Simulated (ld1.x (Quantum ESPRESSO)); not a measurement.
**PBE TM dataset for U, scalar-relativistic all-electron reference.**

| Item | Value |
| --- | --- |
| Element | U (Z = 92) |
| Generator | ld1.x (Quantum ESPRESSO) 7.5 |
| Type | norm-conserving Troullier–Martins (Kleinman–Bylander form) |
| Functional | PBE |
| Relativity | scalar-relativistic |
| Frozen core | [Xe] 4f14 5d10 6s2 |
| Valence charge | 12 |
| Reference configuration | 5f3 6p6 6d1 7s2 7p0 |
| Partial waves | 7s (bound): rc 3.44 bohr; 6p (bound): rc 2.35 bohr; 6d (bound): rc 2.55 bohr; 5f (bound): rc 1.90 bohr |
| Local potential | all-electron potential smoothed inside 2.90 bohr (lloc = -1) |
| Core correction | Bessel-smoothed model core inside 1.25 bohr |

**Question.** Estimate the cutoffs (Ry, on a coarse ladder) from which the occupation-weighted sum of valence levels, in a spherical-Bessel basis at the reference potential, stays within 10 and 1 mRy of its value at 400 Ry.

**Answer.** 80 Ry and 90 Ry.

**Question.** What does a ghost test show?

**Answer.** Ghost states, extra bound levels that the all-electron valence spectrum of the same l lacks: s at -27.2 eV, p at -6.5 eV. A true bound ghost makes a file unfit for plane-wave use. The logarithmic derivative shows an extra or strongly shifted pseudo pole above the reference energy (p near -0.33 Ry).

**Question.** Which valence shell sets the plane-wave cutoff?

**Answer.** 5f: its level needs 80 Ry to come within 1 mRy, against 25 Ry for 6p.

Its largest configuration-test error is -32 meV (5f3 6p6 6d1 7s0 7p0). 4 of 7 tests not solved or not reliable. Not counted: 5f3 6p6 6d1 7s0 7p1 (solver errors, printed error -2.0 eV); 5f3 6p6 6d1 7s0 7p2 (solver errors, printed error -761 eV); 5f3 6p6 6d0 7s2 7p1 (solver errors, printed error -721 eV).

Run time: the calculation behind this needed 3.1 s of wall time on one thread (processor not recorded).
